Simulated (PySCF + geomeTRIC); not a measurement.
[Zr(CH3)(N(CH3)2)3] (charge 0, multiplicity 1), TPSS-D3(BJ)/def2-SVP (PySCF + geomeTRIC). The run hit its time limit unfinished.

```python
import json, numpy as np
from pyscf import gto, dft
from fastk import lowrank_exchange
atoms = """
Zr     0.038712     0.165138    -0.089334
C      1.814337    -0.989241     0.631927
H      1.556840    -2.028172     0.906790
H      2.298070    -0.542875     1.519101
H      2.593958    -1.052647    -0.149340
N     -1.349414     0.422721     1.391394
C     -1.112497    -0.358821     2.589201
C     -2.700248     0.195660     0.910841
H     -1.829297    -0.086637     3.384628
H     -1.225758    -1.455013     2.415958
H     -0.100776    -0.160908     2.966919
H     -2.933934    -0.885945     0.792427
H     -3.443935     0.603104     1.620225
H     -2.840633     0.692835    -0.060110
N     -0.755398    -0.816668    -1.694090
C     -0.949006    -2.233948    -1.444667
C      0.097934    -0.641570    -2.858381
H     -1.506272    -2.706518    -2.273316
H      0.012875    -2.786215    -1.348197
H     -1.533587    -2.376273    -0.525581
H      1.065772    -1.183260    -2.758367
H     -0.394690    -1.031469    -3.767117
H      0.304938     0.425962    -3.010705
N      0.627627     2.029122    -0.691297
C      1.306643     2.683926     0.414299
C     -0.596301     2.753183    -1.002483
H      1.563051     3.725932     0.154318
H      0.677185     2.718856     1.335791
H      2.243262     2.155194     0.634064
H     -1.247261     2.881101    -0.106353
H     -0.365984     3.764030    -1.384300
H     -1.155034     2.214637    -1.782917
"""
def scf(charge, spin, dm0=None):
    mol = gto.M(atom=atoms, basis='def2-svp', ecp={'Zr': 'def2-svp'}, charge=charge, spin=spin, verbose=3, max_memory=10080)
    mf = dft.KS(mol, xc='tpss').density_fit(auxbasis="def2-universal-jkfit")
    mf.disp = 'd3bj'
    mf.grids.level = 3
    mf.conv_tol = 1e-8
    mf.max_cycle = 120
    mf.level_shift = 0.25
    mf.kernel(dm0)
    if not mf.converged:
        mf = mf.newton().run(mf.mo_coeff, mf.mo_occ).undo_soscf()
    return mf
mf = scf(0, 0)
from pyscf.geomopt.geometric_solver import kernel as optimize
path = []
done, mol = optimize(mf, maxsteps=120, assert_convergence=False, callback=lambda env: path.append((env["energy"], bool(env["g_scanner"].converged))))
res = dict(converged=bool(done and path[-1][1]), energy=path[-1][0], path=[e for e, c in path], xyz=mol.atom_coords(unit="Angstrom").tolist(), nao=mol.nao)
json.dump(res, open("result.json", "w"))
```

The last lines of the output:

```
Step    9 : Displace = 2.372e-02/4.709e-02 (rms/max) Trust = 3.000e-01 (=) Grad = 2.516e-03/6.593e-03 (rms/max) E (change) = -490.5559718128 (-9.908e-04) Quality = 1.272
Step   10 : Displace = 3.785e-02/7.521e-02 (rms/max) Trust = 3.000e-01 (=) Grad = 3.622e-03/8.572e-03 (rms/max) E (change) = -490.5570485823 (-1.077e-03) Quality = 1.210
Step   11 : Displace = 7.783e-02/1.518e-01 (rms/max) Trust = 3.000e-01 (=) Grad = 4.937e-03/1.163e-02 (rms/max) E (change) = -490.5586584514 (-1.610e-03) Quality = 1.244
Step   12 : Displace = 8.436e-02/1.597e-01 (rms/max) Trust = 3.000e-01 (=) Grad = 5.144e-03/1.326e-02 (rms/max) E (change) = -490.5606338372 (-1.975e-03) Quality = 1.347
Step   13 : Displace = 1.063e-01/2.163e-01 (rms/max) Trust = 3.000e-01 (=) Grad = 4.262e-03/1.024e-02 (rms/max) E (change) = -490.5621805759 (-1.547e-03) Quality = 0.950
Step   14 : Displace = 3.405e-02/6.887e-02 (rms/max) Trust = 3.000e-01 (=) Grad = 2.819e-03/5.948e-03 (rms/max) E (change) = -490.5631287739 (-9.482e-04) Quality = 0.984
Step   15 : Displace = 1.797e-02/3.410e-02 (rms/max) Trust = 3.000e-01 (=) Grad = 2.071e-03/5.030e-03 (rms/max) E (change) = -490.5637331606 (-6.044e-04) Quality = 1.337
Step   16 : Displace = 4.411e-02/1.027e-01 (rms/max) Trust = 3.000e-01 (=) Grad = 2.104e-03/4.730e-03 (rms/max) E (change) = -490.5643206181 (-5.875e-04) Quality = 1.168
Step   17 : Displace = 3.260e-02/7.516e-02 (rms/max) Trust = 3.000e-01 (=) Grad = 1.749e-03/3.819e-03 (rms/max) E (change) = -490.5646199010 (-2.993e-04) Quality = 1.208
Step   18 : Displace = 3.484e-02/8.278e-02 (rms/max) Trust = 3.000e-01 (=) Grad = 1.628e-03/4.378e-03 (rms/max) E (change) = -490.5648856671 (-2.658e-04) Quality = 1.013
Step   19 : Displace = 2.697e-02/6.383e-02 (rms/max) Trust = 3.000e-01 (=) Grad = 1.429e-03/3.202e-03 (rms/max) E (change) = -490.5650935091 (-2.078e-04) Quality = 1.026
Step   20 : Displace = 1.861e-02/3.401e-02 (rms/max) Trust = 3.000e-01 (=) Grad = 1.419e-03/2.803e-03 (rms/max) E (change) = -490.5653231073 (-2.296e-04) Quality = 1.128
Step   21 : Displace = 1.874e-02/3.973e-02 (rms/max) Trust = 3.000e-01 (=) Grad = 1.172e-03/2.333e-03 (rms/max) E (change) = -490.5655245826 (-2.015e-04) Quality = 1.382
Step   22 : Displace = 3.694e-02/7.968e-02 (rms/max) Trust = 3.000e-01 (=) Grad = 1.226e-03/3.576e-03 (rms/max) E (change) = -490.5657585790 (-2.340e-04) Quality = 1.110
```
